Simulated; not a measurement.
Cost and result for the atomization energy of CH4FGaOSi (9 atoms, 8 bonds).

```xyz
9

F     0.873    0.198   -1.704
Ga    2.016   -2.016    0.376
O     0.590   -1.094    1.025
C    -0.081    0.134    0.917
Si   -0.495    0.435   -0.885
H    -1.001    0.119    1.520
H     0.525    0.963    1.312
H    -0.954    1.820   -1.170
H    -1.472   -0.559   -1.392
```

Total charge 0; spin multiplicity 1. Correlated methods include outer-core shells of Ga, which these sets cover unevenly. Scalar relativity is left out up to krypton. The bonds changed during the relaxation, so this is another structure than the one it started from. The structure was optimised at the PBE0-D4/def2-TZVP level. Program: an electronic-structure code. All runs use 4 threads of an Arm Neoverse V1 on a shared host. Times are those of one run each, without the atoms' runs, and a repeat can differ threefold. Electronic energies, without spin–orbit coupling; frozen cores. CCSD(T)/CBS adds CCSD(T) − MP2 in def2-TZVPP to the MP2 limit, and its time is that of the two runs behind it. T1 = 0.015. With those shells the extrapolation isn't a true limit. B3LYP takes the VWN-RPA correlation (the form of Gaussian; ORCA's B3LYP/G).

CCSD(T)/CBS is a level of theory with its own doubt, some kJ/mol a heavy atom from the limit and from the frozen cores, so smaller differences don't rank the functionals.

| level | functions | wall time |
| --- | --- | --- |
| PBE-D4/def2-TZVPP (with forces) | 239 | 3.1 s |
| PBE0-D4/def2-TZVPP | 239 | 3.5 s |
| r2SCAN-D4/def2-TZVPP (with forces) | 239 | 5.5 s |
| B3LYP-D4/def2-TZVPP (with forces) | 239 | 5.5 s |
| B2PLYP/def2-TZVPP | 239 | 6 s |
| ωB97X-V/def2-TZVPP | 239 | 8.5 s |
| ωB97M-V/def2-TZVPP (with forces) | 239 | 12 s |
| MP2/def2-QZVPP | 450 | 24 s |
| CCSD(T)/def2-TZVPP | 239 | 3 min |
| CCSD(T)/CBS(def2) | – | 3.4 min |

**Question.** What atomization energy does each give, and how far from CCSD(T)/CBS? (Best estimate.)

**Answer.** The calculation gave: 
| level | atomization (kJ/mol) | difference from CCSD(T)/CBS | per bond |
| --- | --- | --- | --- |
| PBE-D4/def2-TZVPP (with forces) | 3254.9 | 33.6 | 4.2 |
| PBE0-D4/def2-TZVPP | 3180.1 | -41.2 | -5.1 |
| r2SCAN-D4/def2-TZVPP (with forces) | 3213.0 | -8.3 | -1.0 |
| B3LYP-D4/def2-TZVPP (with forces) | 3199.3 | -22.0 | -2.7 |
| B2PLYP/def2-TZVPP | 3170.3 | -51.0 | -6.4 |
| ωB97X-V/def2-TZVPP | 3219.5 | -1.8 | -0.2 |
| ωB97M-V/def2-TZVPP (with forces) | 3211.2 | -10.1 | -1.3 |
| MP2/def2-QZVPP | 3258.8 | 37.5 | 4.7 |
| CCSD(T)/def2-TZVPP | 3126.1 | -95.2 | -11.9 |
| CCSD(T)/CBS(def2) | 3221.3 | 0.0 | 0.0 |

The D4 term adds +37.5 kJ/mol with B3LYP and +19.5 kJ/mol with PBE0; it sums over pairs of atoms, weighted by their polarisabilities, and B3LYP, whose exchange is more repulsive, gets the larger term. From PBE to PBE0 (25 % exact exchange), in def2-TZVPP and without D4, the atomization energy moves by −71.4 kJ/mol: exact exchange takes away binding that semilocal exchange gives to molecules. In def2-TZVPP, CCSD(T) changes the Hartree–Fock value by +817.3 kJ/mol (the triples alone add +51.9 kJ/mol) and MP2 changes it by +892.9 kJ/mol; breaking electron pairs costs correlation energy, which Hartree–Fock lacks.
